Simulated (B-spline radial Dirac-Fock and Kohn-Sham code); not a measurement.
**What relativity does to the binding energies of Pu⁵⁷⁺**

System: the Pu⁵⁷⁺ ion, configuration [Kr] 4d1.

Both columns are ΔSCF binding energies of the configuration average from an atomic code on a B-spline grid: non-relativistic Hartree-Fock with a point nucleus, and Dirac-Fock with a finite nucleus and the Coulomb interaction alone, averaged over the two j levels with weights 2j+1.

| shell | Hartree-Fock (eV) | Dirac-Fock (eV) | shift (eV) | shift (%) |
| --- | --- | --- | --- | --- |
| 1s | 108885.4 | 125852.0 | +16966.62 | +15.58 |
| 2s | 21744.7 | 26483.9 | +4739.21 | +21.79 |
| 2p | 21136.3 | 22798.8 | +1662.53 | +7.87 |
| 3s | 7795.7 | 9087.8 | +1292.17 | +16.58 |
| 3p | 7508.6 | 8028.9 | +520.32 | +6.93 |
| 3d | 6986.1 | 6991.7 | +5.63 | +0.08 |
| 4s | 3826.5 | 4285.8 | +459.25 | +12.00 |
| 4p | 3683.4 | 3879.8 | +196.47 | +5.33 |
| 4d | 3464.8 | 3487.8 | +23.01 | +0.66 |

Relativity binds 1s, 2s, 2p, 3s, 3p, 3d, 4s, 4p, 4d more strongly, among those listed most of all 2s in relative terms.

Values without a named source are computed, but for edge energies of neutral atoms, which are taken from tables.
